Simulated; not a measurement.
Input (revPBE/def2-TZVPD):

Input:
```yaml
crystal:
  periodic: [false, false, false]
  atoms:
    - {symbol: Li, position_ang: [-1.20992950, -0.69939566, -1.04594388]}
    - {symbol: C, position_ang: [0.37372186, 0.21602865, 0.32307013]}
    - {symbol: H, position_ang: [0.76040696, -0.71883287, 0.71460086]}
    - {symbol: H, position_ang: [-0.30744477, 0.79479214, 0.93775102]}
    - {symbol: H, position_ang: [0.93449518, 0.72605576, -0.45294105]}
basis:
  gaussian:
    orbitals: def2-TZVPD
hamiltonian:
  xc: {name: revPBE}
total_charge: 1
magnetization: {spin_polarized: true, initial_magnetization: 1}
output: {forces: true}
```

End of the output:

```
integrals: 0.01 GiB planned
492 factors; their error is unknown
mean field: 0.19 GiB planned
mean field evaluation 1: about -1271.7329 eV, gradient 4.9e1 eV
mean field evaluation 2: about -1260.6058 eV, gradient 5.6e1 eV
mean field evaluation 4: about -1282.9573 eV, gradient 5.4e-1 eV
mean field evaluation 8: about -1282.9396 eV, gradient 5.8e-2 eV
mean field evaluation 16: about -1282.9396 eV, gradient 1.1e-5 eV
mean field -1282.93959500 eV, -47.1471605084 hartree, gradient 1.1e-5 eV, S^2 0.753508; 0 other end points of the search recorded, 0 dependent functions left out
the calculation of the forces begins
reference -1282.93964005 eV, -47.1471621639 hartree; 6, 5 occupied and 75, 76 virtual orbitals, 492 factors
Total energy: -1282.93964005 eV, -47.1471621639 hartree
Atom 0 at    -1.209930    -0.699396    -1.045944 Å, force    -0.034172    -0.019753    -0.029541 eV/Å
Atom 1 at     0.373722     0.216029     0.323070 Å, force    -0.001613    -0.000948    -0.001393 eV/Å
Atom 2 at     0.760407    -0.718833     0.714601 Å, force     0.099478    -0.282905     0.102820 eV/Å
Atom 3 at    -0.307445     0.794792     0.937751 Å, force    -0.214328     0.161902     0.168395 eV/Å
Atom 4 at     0.934495     0.726056    -0.452941 Å, force     0.150635     0.141703    -0.240281 eV/Å
Dipole moment:    -0.930849    -0.538074    -0.804688 e Å
```
